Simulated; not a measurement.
```yaml
crystal:
  periodic: [false, false, false]
  atoms:
    - {symbol: Nb, position_ang: [0.731991, 0.014553, -0.006785]}
    - {symbol: C, position_ang: [-0.583930, -0.069358, 2.232728]}
    - {symbol: C, position_ang: [0.229774, 1.094578, 2.248407]}
    - {symbol: C, position_ang: [1.591284, 0.682448, 2.240235]}
    - {symbol: C, position_ang: [1.618310, -0.737159, 2.202337]}
    - {symbol: C, position_ang: [0.273428, -1.200687, 2.187189]}
    - {symbol: H, position_ang: [-1.675003, -0.090382, 2.239137]}
    - {symbol: H, position_ang: [-0.125058, 2.125933, 2.265503]}
    - {symbol: H, position_ang: [2.462556, 1.338632, 2.232308]}
    - {symbol: H, position_ang: [2.513899, -1.358395, 2.160425]}
    - {symbol: H, position_ang: [-0.041902, -2.244249, 2.149142]}
    - {symbol: O, position_ang: [2.304642, 0.061901, -0.698275]}
    - {symbol: N, position_ang: [-0.169475, 1.613492, -0.814916]}
    - {symbol: C, position_ang: [0.488946, 2.585801, -1.663901]}
    - {symbol: C, position_ang: [-1.547097, 1.961220, -0.556843]}
    - {symbol: H, position_ang: [-0.033132, 2.680360, -2.638907]}
    - {symbol: H, position_ang: [1.528718, 2.289760, -1.858084]}
    - {symbol: H, position_ang: [0.492984, 3.595123, -1.199442]}
    - {symbol: H, position_ang: [-2.043712, 1.209276, 0.079108]}
    - {symbol: H, position_ang: [-1.639020, 2.944367, -0.045047]}
    - {symbol: H, position_ang: [-2.129201, 2.028782, -1.499609]}
    - {symbol: N, position_ang: [-0.107225, -1.573255, -0.899006]}
    - {symbol: C, position_ang: [-1.474114, -1.977470, -0.667815]}
    - {symbol: C, position_ang: [0.590396, -2.484794, -1.783048]}
    - {symbol: H, position_ang: [-2.046984, -2.023284, -1.617434]}
    - {symbol: H, position_ang: [-2.000049, -1.270392, -0.004535]}
    - {symbol: H, position_ang: [-1.536867, -2.984174, -0.199378]}
    - {symbol: H, position_ang: [1.619948, -2.143821, -1.957109]}
    - {symbol: H, position_ang: [0.628249, -3.512130, -1.361475]}
    - {symbol: H, position_ang: [0.077636, -2.556688, -2.764902]}
basis:
  gaussian: {orbitals: def2-TZVP}
magnetization: {spin_polarized: true, initial_magnetization: 2}
hamiltonian: {xc: pbe0, dispersion: d4}
scf: {omitted_lower_state_checks: [starts]}
output: {orbitals: {seedname: orbitals}}
```

```sh
$ dft run in.yaml --threads 4 --pin off --events-out ev --progress --plain --max-ram 6963MiB
```

Problem. Does this run fit into the memory that it is given?

Solution. No. It has 514 basis functions, and the program plans for 9 GiB where 7 GiB are given.

Timing: the PBE0-D4/def2-TZVP single point behind this (30 atoms in its input) lasted 15 s of wall time on 4 threads of Arm Neoverse V2. The host was shared, so the time is rough. The program was a development build.
